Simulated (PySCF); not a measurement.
**Electron correlation in N²⁺ (nitrogen, charge +2)**

[He] 2s1 2p2, high-spin 4P determinant (an excited configuration). Calculation: PySCF 2.14, in dyall-acv3z (15s9p4d2f, 76 functions); the non-relativistic Hamiltonian (point nucleus). Frozen: nothing; 5 electrons correlated; the 5 highest virtual orbitals of each spin left out.

```
  level  correlation energy (mhartree)
   CCSD                         -66.58
    (T)                          -0.09
CCSD(T)                         -66.67
```

Diagnostics: T1 = 0.00093, D1 = 0.0022, largest double amplitude 0.017.

Cost of the coupled-cluster step: of the order of 5 core-seconds, for 5 correlated electrons.

Iterations:

```
CC2 = 0
CCSD nocc = (np.int64(4), np.int64(1)), nmo = (71, 71)
frozen orbitals [[71, 72, 73, 74, 75], [71, 72, 73, 74, 75]]
max_cycle = 100
direct = 0
conv_tol = 1e-08
conv_tol_normt = 1e-06
diis_space = 8
diis_start_cycle = 0
Init t2, MP2 energy = -0.0611500909987216
Init E_corr(UCCSD) = -0.0611500909987556
cycle = 1  E_corr(UCCSD) = -0.0656867502614112  dE = -0.00453665926  norm(t1,t2) = 0.0109194
cycle = 2  E_corr(UCCSD) = -0.0663681811735916  dE = -0.000681430912  norm(t1,t2) = 0.00313943
cycle = 3  E_corr(UCCSD) = -0.0665873275505901  dE = -0.000219146377  norm(t1,t2) = 0.00107579
cycle = 4  E_corr(UCCSD) = -0.0665749594330231  dE = 1.23681176e-05  norm(t1,t2) = 0.000126393
cycle = 5  E_corr(UCCSD) = -0.0665762340546334  dE = -1.27462161e-06  norm(t1,t2) = 9.82433e-06
cycle = 6  E_corr(UCCSD) = -0.0665760308434862  dE = 2.03211147e-07  norm(t1,t2) = 1.04443e-06
cycle = 7  E_corr(UCCSD) = -0.066576043171701  dE = -1.23282148e-08  norm(t1,t2) = 1.01927e-07
cycle = 8  E_corr(UCCSD) = -0.0665760424892847  dE = 6.82416318e-10  norm(t1,t2) = 1.05197e-08
UCCSD converged
E(UCCSD) = -52.69851014307164  E_corr = -0.06657604248928471
UCCSD(T) correction = -9.08464155110786e-05
```
